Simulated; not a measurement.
Computed with an electronic-structure code on PBE0-D4/def2-TZVP structures; ΔE is electronic, products minus reactants. CBS: MP2 limit from def2 TZ/QZ plus the TZ coupled-cluster correction, frozen cores. Functionals use def2-TZVPP. Elements past krypton have def2 core potentials. For In, Se outer-core shells are correlated without core-valence functions, which leaves a few kJ/mol of doubt a bond. Scalar relativity is left out up to krypton. Each species was taken in one conformer, which may not be the lowest.

Consider the cleavage of the In–Si bond: `O[SiH2][InH][F]` + `C[SeH]` → `C[Se][InH][F]` + `O[SiH3]`.

```
         level  ΔE (kJ/mol)
        PBE-D4        -61.8
     revPBE-D4        -63.1
       r2SCAN0        -75.4
MP2/def2-QZVPP        -85.9
```

(1) What does CCSD(T)/CBS give? (Estimate.)

Largest T1 diagnostic among the species: 0.015.

Answers

(1) The calculation gave: -81.5 kJ/mol. The listed levels differ from it by 19.7, 18.4, 6.1, -4.4 kJ/mol.

From r2SCAN to r2SCAN0 (25 % exact exchange), in def2-TZVPP and without D4, ΔE moves by −4.0 kJ/mol. Leaving LDA and LC-ωPBE aside and taking each functional with its dispersion term where it has one, the values, not all of them listed here, spread over 20.3 kJ/mol, from BHLYP-D4 to PBE-D4. LDA lies +8.3 kJ/mol from PBE without D4.

CCSD(T)/CBS has its own doubt, a few kJ/mol and more with outer-core shells, so smaller differences from it don't rank the levels.

Wall times of runs on species here (6 to 8 atoms): revPBE-D4/def2-TZVPP single point (4 runs), 0.8 to 2.1 s each; BHLYP-D4/def2-TZVPP single point (4 runs), 1 to 3.5 s each; MP2/def2-QZVPP single point (4 runs), 4.3 to 20 s each; PBE0-D4/def2-TZVP vibrational analysis (4 runs), 22 s to 2.2 min each. They ran on 2 to 4 threads of Arm Neoverse V1 or Intel Xeon Platinum 8488C (where recorded). Some hosts were shared, and the program was a development build.
